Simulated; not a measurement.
Geometry (Å), basis def2-TZVP:
```xyz
5

C     -0.25720     0.20531    -0.43629
H      0.72007     0.25144    -0.95990
H     -0.36424     1.18797     0.06882
Li     0.88646    -0.22205     1.16032
Li    -1.09362    -1.39657     0.14215
```

Output of a run of the program:

```
Functional definition: B3LYP
integrals: 0.01 GiB planned
526 factors; their error is unknown
mean field: 0.14 GiB planned
mean field evaluation 1: about -1460.7164 eV, gradient 7.8e1 eV
mean field evaluation 2: about -1378.8567 eV, gradient 1.1e2 eV
mean field evaluation 4: about -1477.2362 eV, gradient 8.2e0 eV
mean field evaluation 8: about -1477.4689 eV, gradient 4.7e-2 eV
mean field evaluation 16: about -1477.4674 eV, gradient 1.7e-5 eV
mean field -1477.46744695 eV, -54.2959272119 hartree, gradient 1.7e-5 eV, S^2 0.000000; 0 other end points of the search recorded, 0 dependent functions left out
the calculation of the forces begins
reference -1477.46769204 eV, -54.2959362188 hartree; 7, 7 occupied and 64, 64 virtual orbitals, 526 factors
relax step   1: F+E_penalty+E_count = -1477.59714191 eV  Δ(F+E_penalty+E_count) = +0.000e0 eV  max|allowed force component| = 5.718e-1 eV/Å  Δτ_max = 0.0000 Å  (27 SCF iters, accepted)
these checks for a lower state are left out or cut short: starts, cluster_reference, orbital_swaps, neighbouring_geometries, increment
integrals: 0.01 GiB planned
526 factors; their error is unknown
mean field: 0.14 GiB planned
mean field -1477.69683494 eV, -54.3043570653 hartree, gradient 3.0e-5 eV, S^2 0.000000; 0 other end points of the search recorded, 0 dependent functions left out
the calculation of the forces begins
reference -1477.69708234 eV, -54.3043661570 hartree; 7, 7 occupied and 64, 64 virtual orbitals, 526 factors
relax step   2: F+E_penalty+E_count = -1477.82465190 eV  Δ(F+E_penalty+E_count) = -2.275e-1 eV  max|allowed force component| = 4.999e-1 eV/Å  Δτ_max = 0.1951 Å  (31 SCF iters, accepted)
these checks for a lower state are left out or cut short: starts, cluster_reference, orbital_swaps, neighbouring_geometries, increment
integrals: 0.01 GiB planned
526 factors; their error is unknown
mean field: 0.14 GiB planned
mean field -1477.76330853 eV, -54.3067999246 hartree, gradient 2.5e-5 eV, S^2 0.000000; 0 other end points of the search recorded, 0 dependent functions left out
the calculation of the forces begins
reference -1477.76355402 eV, -54.3068089460 hartree; 7, 7 occupied and 64, 64 virtual orbitals, 526 factors
relax step   3: F+E_penalty+E_count = -1477.89003098 eV  Δ(F+E_penalty+E_count) = -6.538e-2 eV  max|allowed force component| = 4.334e-1 eV/Å  Δτ_max = 0.1309 Å  (30 SCF iters, accepted)
these checks for a lower state are left out or cut short: starts, cluster_reference, orbital_swaps, neighbouring_geometries, increment
integrals: 0.01 GiB planned
526 factors; their error is unknown
mean field: 0.14 GiB planned
mean field evaluation 32: about -1477.2691 eV, gradient 1.1e1 eV
mean field -1477.78605831 eV, -54.3076359636 hartree, gradient 1.5e-5 eV, S^2 0.000000; 0 other end points of the search recorded, 0 dependent functions left out
the calculation of the forces begins
reference -1477.78630017 eV, -54.3076448518 hartree; 7, 7 occupied and 64, 64 virtual orbitals, 526 factors
relax step   4: F+E_penalty+E_count = -1477.91329646 eV  Δ(F+E_penalty+E_count) = -2.327e-2 eV  max|allowed force component| = 3.869e-1 eV/Å  Δτ_max = 0.1855 Å  (34 SCF iters, accepted)
these checks for a lower state are left out or cut short: starts, cluster_reference, orbital_swaps, neighbouring_geometries, increment
integrals: 0.01 GiB planned
526 factors; their error is unknown
mean field: 0.14 GiB planned
mean field -1477.80513318 eV, -54.3083369520 hartree, gradient 2.3e-5 eV, S^2 0.000000; 0 other end points of the search recorded, 0 dependent functions left out
the calculation of the forces begins
reference -1477.80537714 eV, -54.3083459174 hartree; 7, 7 occupied and 64, 64 virtual orbitals, 526 factors
relax step   5: F+E_penalty+E_count = -1477.93061095 eV  Δ(F+E_penalty+E_count) = -1.731e-2 eV  max|allowed force component| = 7.323e-2 eV/Å  Δτ_max = 0.1540 Å  (30 SCF iters, accepted)
these checks for a lower state are left out or cut short: starts, cluster_reference, orbital_swaps, neighbouring_geometries, increment
integrals: 0.01 GiB planned
526 factors; their error is unknown
mean field: 0.14 GiB planned
mean field -1477.80949370 eV, -54.3084971981 hartree, gradient 9.5e-6 eV, S^2 0.000000; 0 other end points of the search recorded, 0 dependent functions left out
the calculation of the forces begins
reference -1477.80973773 eV, -54.3085061661 hartree; 7, 7 occupied and 64, 64 virtual orbitals, 526 factors
relax step   6: F+E_penalty+E_count = -1477.93524876 eV  Δ(F+E_penalty+E_count) = -4.638e-3 eV  max|allowed force component| = 4.319e-2 eV/Å  Δτ_max = 0.0596 Å  (30 SCF iters, accepted)
these checks for a lower state are left out or cut short: starts, cluster_reference, orbital_swaps, neighbouring_geometries, increment
integrals: 0.01 GiB planned
526 factors; their error is unknown
mean field: 0.14 GiB planned
mean field -1477.80971736 eV, -54.3085054175 hartree, gradient 1.3e-5 eV, S^2 0.000000; 0 other end points of the search recorded, 0 dependent functions left out
the calculation of the forces begins
reference -1477.80996118 eV, -54.3085143780 hartree; 7, 7 occupied and 64, 64 virtual orbitals, 526 factors
relax step   7: F+E_penalty+E_count = -1477.93550396 eV  Δ(F+E_penalty+E_count) = -2.552e-4 eV  max|allowed force component| = 3.261e-2 eV/Å  Δτ_max = 0.0111 Å  (31 SCF iters, accepted)
these checks for a lower state are left out or cut short: starts, cluster_reference, orbital_swaps, neighbouring_geometries, increment
integrals: 0.01 GiB planned
526 factors; their error is unknown
mean field: 0.14 GiB planned
mean field evaluation 64: about -1477.8098 eV, gradient 2.9e-4 eV
mean field -1477.80981916 eV, -54.3085091588 hartree, gradient 1.1e-5 eV, S^2 0.000000; 0 other end points of the search recorded, 0 dependent functions left out
the calculation of the forces begins
reference -1477.81006299 eV, -54.3085181193 hartree; 7, 7 occupied and 64, 64 virtual orbitals, 526 factors
relax step   8: F+E_penalty+E_count = -1477.93556162 eV  Δ(F+E_penalty+E_count) = -5.766e-5 eV  max|allowed force component| = 7.369e-3 eV/Å  Δτ_max = 0.0029 Å  (24 SCF iters, accepted)
these checks for a lower state are left out or cut short: starts, cluster_reference, orbital_swaps, neighbouring_geometries, increment
integrals: 0.01 GiB planned
526 factors; their error is unknown
mean field: 0.14 GiB planned
mean field -1477.80981730 eV, -54.3085090905 hartree, gradient 8.7e-5 eV, S^2 0.000000; 0 other end points of the search recorded, 0 dependent functions left out
the calculation of the forces begins
reference -1477.81006113 eV, -54.3085180511 hartree; 7, 7 occupied and 64, 64 virtual orbitals, 526 factors
relax step   9: F+E_penalty+E_count = -1477.93556377 eV  Δ(F+E_penalty+E_count) = -2.149e-6 eV  max|allowed force component| = 1.227e-4 eV/Å  Δτ_max = 0.0004 Å  (19 SCF iters, accepted)
integrals: 0.01 GiB planned
526 factors; their error is unknown
mean field: 0.14 GiB planned
mean field -1477.80981730 eV, -54.3085090905 hartree, gradient 8.7e-5 eV, S^2 0.000000; 1 other end points of the search recorded, 0 dependent functions left out
the calculation of the forces begins
reference -1477.81006113 eV, -54.3085180511 hartree; 7, 7 occupied and 64, 64 virtual orbitals, 526 factors
Total energy: -1477.93580760 eV, -54.3131391485 hartree
Atom 0 at    -0.018302     0.109187    -0.096116 Å, force    -0.000019    -0.000123     0.000069 eV/Å
Atom 1 at     0.543200     0.130283    -1.044976 Å, force    -0.000015    -0.000015    -0.000022 eV/Å
Atom 2 at    -0.547705     1.072768    -0.010625 Å, force     0.000004     0.000010     0.000019 eV/Å
Atom 3 at     1.262831     0.004347     1.350446 Å, force    -0.000017     0.000046    -0.000031 eV/Å
Atom 4 at    -1.348549    -1.290486    -0.223635 Å, force     0.000048     0.000081    -0.000035 eV/Å
Dipole moment:    -0.025802    -0.791280     0.693757 e Å
```

Problem. Write an input that produces this run.

Solution. One answer among several that fit: 
Input:
```yaml
crystal:
  periodic: [false, false, false]
  atoms:
    - {symbol: C, position_ang: [-0.25720291, 0.20530719, -0.43629432]}
    - {symbol: H, position_ang: [0.72007320, 0.25144088, -0.95989873]}
    - {symbol: H, position_ang: [-0.36423781, 1.18796872, 0.06882218]}
    - {symbol: Li, position_ang: [0.88645995, -0.22204516, 1.16031829]}
    - {symbol: Li, position_ang: [-1.09361841, -1.39657206, 0.14214728]}
basis:
  gaussian:
    orbitals: def2-TZVP
hamiltonian:
  xc: b3lyp
  dispersion: d3bj
relax: {f_tol: 0.002, max_steps: 150}
```
